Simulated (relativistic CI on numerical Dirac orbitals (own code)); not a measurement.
# Forbidden lines of Hs XLVIII

Computed by Dirac-Coulomb-Breit CI, orbitals from a KLI potential per configuration, model QED (radiative potential, 1s self-energy scaled to tabulated hydrogen-like ionisation energies), unscaled Slater integrals (own radial code, finite nucleus).

CI space (outside the closed core [Kr]): 4d10.4f14.5s, 4d10.4f14.5p, 4d10.4f14.5d, 4d10.4f13.5s2, 4d10.4f14.5f, 4d10.4f12.5s.5p2, 4d10.4f14.5g, 4d10.4f13.5s.5p, 4d10.4f13.5p2, 4d10.4f12.5s2.5p, 4d10.4f12.5s.5d2, 4d10.4f13.5p.5d, 4d10.4f14.6s, 4d9.4f14.5s2, 4d10.4f13.5s.5d, 4d10.4f12.5s2.5d. Levels of other configurations are missing.

```
λ vac (Å)                           Lower                            Upper  Type   A (s⁻¹)  log gf
   18.093       4d10.4f13.5s2 2F°_7/2 [4]   4d10.4f12.5s2.5p 2D°_5/2 [200]    E2  5.02e+08   -3.83
   18.109       4d10.4f13.5s2 2F°_7/2 [4]   4d10.4f12.5s2.5p 2F°_7/2 [199]    E2  5.47e+08   -3.67
   18.124       4d10.4f13.5s2 2F°_7/2 [4]   4d10.4f12.5s2.5p 2G°_9/2 [197]    E2  9.30e+06   -5.34
   18.179       4d10.4f13.5s2 2F°_7/2 [4]   4d10.4f12.5s2.5p 2G°_9/2 [196]    E2  9.03e+08   -3.35
   18.181       4d10.4f13.5s2 2F°_7/2 [4]  4d10.4f12.5s2.5p 4G°_11/2 [195]    E2  1.39e+08   -4.08
   18.578         4d10.4f14.5s 2S_1/2 [1]      4d10.4f13.5s.5p 2D_3/2 [19]    E2  5.78e+08   -3.92
   26.023         4d10.4f14.5s 2S_1/2 [1]      4d10.4f13.5s.5p 4G_5/2 [10]    E2  2.21e+07   -4.87
   44.546        4d10.4f14.5p 2P°_1/2 [2]        4d10.4f13.5s2 2F°_5/2 [5]    E2  2.89e+04   -7.29
   54.822  4d10.4f12.5s2.5p 4G°_11/2 [49]  4d10.4f12.5s2.5p 4H°_13/2 [198]    E2  1.32e+07   -4.08
   54.822  4d10.4f12.5s2.5p 4G°_11/2 [49]  4d10.4f12.5s2.5p 4H°_13/2 [198]    M1  1.76e+07   -3.96
   55.068  4d10.4f12.5s2.5p 2I°_13/2 [51]  4d10.4f12.5s2.5p 4H°_13/2 [198]    E2  1.25e+07   -4.10
   55.068  4d10.4f12.5s2.5p 2I°_13/2 [51]  4d10.4f12.5s2.5p 4H°_13/2 [198]    M1  2.79e+07   -3.75
   55.110   4d10.4f12.5s2.5p 2F°_7/2 [53]   4d10.4f12.5s2.5p 2D°_5/2 [200]    M1  4.36e+07   -3.92
   55.258   4d10.4f12.5s2.5p 2F°_7/2 [53]   4d10.4f12.5s2.5p 2F°_7/2 [199]    M1  3.00e+07   -3.96
   55.282   4d10.4f12.5s2.5p 2G°_9/2 [55]   4d10.4f12.5s2.5p 2D°_5/2 [200]    E2  2.16e+07   -4.23
   55.347  4d10.4f12.5s2.5p 4G°_11/2 [49]   4d10.4f12.5s2.5p 2G°_9/2 [196]    M1  4.19e+07   -3.72
   55.363  4d10.4f12.5s2.5p 4G°_11/2 [49]  4d10.4f12.5s2.5p 4G°_11/2 [195]    M1  1.68e+07   -4.03
   55.401   4d10.4f12.5s2.5p 2F°_7/2 [53]   4d10.4f12.5s2.5p 2G°_9/2 [197]    E2  1.09e+07   -4.30
   55.401   4d10.4f12.5s2.5p 2F°_7/2 [53]   4d10.4f12.5s2.5p 2G°_9/2 [197]    M1  1.71e+07   -4.10
   55.431   4d10.4f12.5s2.5p 2G°_9/2 [55]   4d10.4f12.5s2.5p 2F°_7/2 [199]    E2  1.62e+07   -4.22
   55.574   4d10.4f12.5s2.5p 2G°_9/2 [55]   4d10.4f12.5s2.5p 2G°_9/2 [197]    E2  1.22e+07   -4.25
   55.574   4d10.4f12.5s2.5p 2G°_9/2 [55]   4d10.4f12.5s2.5p 2G°_9/2 [197]    M1  2.48e+07   -3.94
   55.614  4d10.4f12.5s2.5p 2I°_13/2 [51]  4d10.4f12.5s2.5p 4G°_11/2 [195]    M1  6.54e+06   -4.44
   55.614  4d10.4f12.5s2.5p 2I°_13/2 [51]  4d10.4f12.5s2.5p 4G°_11/2 [195]    E2  8.84e+06   -4.31
   55.817  4d10.4f12.5s2.5p 4G°_11/2 [49]  4d10.4f12.5s2.5p 4I°_15/2 [194]    E2  1.79e+07   -3.87
   55.936   4d10.4f12.5s2.5p 2F°_7/2 [53]  4d10.4f12.5s2.5p 4G°_11/2 [195]    E2  8.10e+06   -4.34
   56.072  4d10.4f12.5s2.5p 2I°_13/2 [51]  4d10.4f12.5s2.5p 4I°_15/2 [194]    E2  5.98e+06   -4.35
   56.072  4d10.4f12.5s2.5p 2I°_13/2 [51]  4d10.4f12.5s2.5p 4I°_15/2 [194]    M1  4.46e+07   -3.47
   56.113   4d10.4f12.5s2.5p 2G°_9/2 [55]  4d10.4f12.5s2.5p 4G°_11/2 [195]    M1  2.14e+07   -3.92
   56.445      4d10.4f13.5s.5p 4D_7/2 [6]     4d10.4f13.5s.5p 4G_11/2 [18]    E2  1.20e+07   -4.16
   56.927     4d10.4f13.5s.5p 4G_5/2 [10]      4d10.4f13.5s.5p 4D_1/2 [26]    E2  1.38e+07   -4.87
   57.911        4d10.4f14.5d 2D_3/2 [11]      4d10.4f13.5s.5p 4D_1/2 [26]    M1  3.96e+06   -5.40
   57.994      4d10.4f13.5s.5p 2D_5/2 [9]      4d10.4f13.5s.5p 2D_3/2 [19]    M1  4.21e+07   -4.07
   58.420      4d10.4f13.5s.5p 2G_9/2 [7]     4d10.4f13.5s.5p 4G_11/2 [18]    E2  6.15e+06   -4.42
   58.420      4d10.4f13.5s.5p 2G_9/2 [7]     4d10.4f13.5s.5p 4G_11/2 [18]    M1  4.20e+07   -3.59
   58.439      4d10.4f13.5s.5p 2G_7/2 [8]     4d10.4f13.5s.5p 4G_11/2 [18]    E2  5.06e+06   -4.51
   59.059     4d10.4f13.5s.5p 2D_5/2 [13]      4d10.4f13.5s.5p 4D_1/2 [26]    E2  8.17e+06   -5.07
   59.329     4d10.4f13.5s.5p 4F_3/2 [14]      4d10.4f13.5s.5p 4D_1/2 [26]    M1  3.76e+07   -4.40
   406.50       4d10.4f13.5s2 2F°_7/2 [4]        4d10.4f13.5s2 2F°_5/2 [5]    M1  2.27e+05   -4.47
   417.12        4d10.4f14.5p 2P°_3/2 [3]        4d10.4f13.5s2 2F°_7/2 [4]    E2  9.77e-02  -10.69
```

Terms are leading LS components. Brackets give the number of a level in order of energy, since labels repeat. The list gives strong lines, with weight on those to low levels, among the lowest 200 of 1620 levels, so that lines to higher ones, which can be the strongest, are missing. Levels whose partners in the same complex of configurations lie outside the list can be far off, and so can their lines. Rates are taken at the computed energies, electric ones in the length gauge.

At this charge energies of transitions that change n are usually good to better than 1 %, and those within a shell (Δn = 0) to a few per cent.

LS names give the leading component of a level, which can be under half, so a name can repeat, a term be missing and a line seem to break the LS rules.

Cost: the calculation behind this took 2.4 s of wall time on one thread (processor not recorded).
